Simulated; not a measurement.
Results of a calculation; reference values are marked as such.
Rh, 45 electrons, occupied as [Kr] 4d7 5s1 5p1 (not the ground configuration).

Level of theory: scalar-relativistic Kohn-Sham, PBE, spin-unpolarised, spherical densities, point nucleus (a radial shooting solver on a logarithmic mesh with Libxc functionals).

Energy parts (eV):
part                       energy
total                 -130175.805
kinetic                134819.629
electron-nucleus      -313994.103
Hartree                 52760.490
exchange-correlation    -3761.820

Orbitals (lengths in bohr, moments of r in powers of bohr):
| orbital | occ. | eigenvalue (eV) | <r^2> |
|---|---|---|---|
| 1s | 2 | -23044.31 | 0.001438 |
| 2s | 2 | -3345.641 | 0.02374 |
| 2p | 6 | -2998.872 | 0.01869 |
| 3s | 2 | -602.3787 | 0.1746 |
| 3p | 6 | -488.3813 | 0.1772 |
| 3d | 10 | -306.1463 | 0.1639 |
| 4s | 2 | -87.7717 | 1.082 |
| 4p | 6 | -55.5469 | 1.325 |
| 4d | 7 | -10.2743 | 2.721 |
| 5s | 1 | -6.3757 | 10.58 |
| 5p | 1 | -2.0958 | 22.39 |

The highest occupied level is 5p at -2.096 eV. The density falls to 0.001 e/bohr^3 at r = 4.80 bohr.

Time and hardware: the run behind this took 0.1 s of wall time on one thread (processor not recorded).
